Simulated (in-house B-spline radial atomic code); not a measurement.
**Ionising Hs3+ with different functionals**

Computed with an all-electron radial atomic-structure program (B-spline basis): four-component Dirac-Coulomb Hamiltonian, Fermi nucleus of rms radius 5.96664 fm, spin-restricted, spherical fractional occupations for the functionals, and exact exchange of hybrids averaged over the configuration. The ionisation energy is the difference of two self-consistent energies, [Rn] 5f14 6d4 7s1 → [Rn] 5f14 6d4, without Breit or QED terms; ε is the level of the shell that loses the electron (mean over j).

```csv
method,rung,ΔSCF (eV),-ε(7s) (eV)
B97-1,global hybrid,37.64,34.13
BHandHLYP,global hybrid,37.52,35.35
LC-wPBE,range-separated hybrid,37.50,36.91
wB97X,range-separated hybrid,37.57,36.72
```

Among the functionals, which spreads more, the ΔSCF values or the orbital energies?

The orbital energies: ΔSCF values span about 0.14 eV and the orbital energies 2.78 eV; here energy differences depend much less on the functional than eigenvalues do.

How do they compare with the NIST value?

NIST lists 37.7 eV ± 0.5 (semi-empirical, ground level to ground level). Errors run from -0.20 to -0.06 eV; all lie within about twice that uncertainty, so the table can't rank the methods.

Cost: 4 timed runs behind this took 3.9 to 25 s of wall time each, on one thread (processor not recorded).
